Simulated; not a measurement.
Born–Oppenheimer molecular dynamics of C2H8Si2 (12 atoms, charge 0, multiplicity 1). It starts from a relaxed structure.

Computed with an electronic-structure code, RKS B3LYP-D4/6-31G*.

```yaml
ensemble: NVE (velocity Verlet)
time_step: 0.5 fs
steps_asked: 150
starting_velocities_drawn_for: 1000 K
seed: 406353
```

First frame:

```xyz
12
Properties=species:S:1:pos:R:3
C -0.877 1.162 -0.645
C -0.465 0.077 0.352
Si 1.364 -0.069 0.921
Si 0.209 -1.608 -0.277
H -0.153 1.254 -1.464
H -1.851 0.940 -1.099
H -0.945 2.145 -0.163
H -1.176 -0.030 1.177
H 1.617 -0.223 2.376
H 2.319 0.859 0.265
H 0.380 -1.724 -1.746
H -0.346 -2.840 0.338
```

Q: What does the run give?

A: The run went to its last step.

```yaml
steps_done: 150
time_covered: 75 fs
mean_temperature_over_the_second_half: 498 K
spread_of_the_potential_energy_over_the_second_half: 12.6 meV per atom
mean_potential_energy_of_the_second_half_above_the_start: 54.4 meV per atom
```

The conserved energy stayed within 0.62 meV per atom of its start (net change 0.32 meV per atom), so the integration is sound. The temperature averaged 0.50 of the 1000 K drawn at the start: a run that starts near a minimum puts about half its kinetic energy into the potential. A run of 0.075 ps of so small a system gives no equilibrium averages.

Q: What happens to the structure?

A: The same pairs are bonded in the first frame and the last. Pairs count as bonded within 1.25 times the sum of covalent radii (0.12 Å more for H–H). Another seed would give other details.

Q: How do temperature and energy run in time?

A: 
```
time (fs)  T (K)  potential energy less start (eV)  conserved less start (meV/atom)
      0.0   1000                             0.000                             0.00
      6.0    612                             0.504                             0.19
     12.0    433                             0.736                             0.28
     18.0    443                             0.724                             0.40
     24.0    324                             0.881                             0.54
     30.0    391                             0.793                             0.51
     36.0    460                             0.703                             0.45
     42.0    382                             0.804                             0.49
     48.0    579                             0.548                             0.30
     54.0    716                             0.370                             0.20
     60.0    571                             0.557                             0.14
     66.0    561                             0.569                             0.10
     72.0    428                             0.743                             0.29
```

Time of the run: 8.5 min on 1 thread of Arm Neoverse V1 (shared host), peak memory 0.15 GiB.
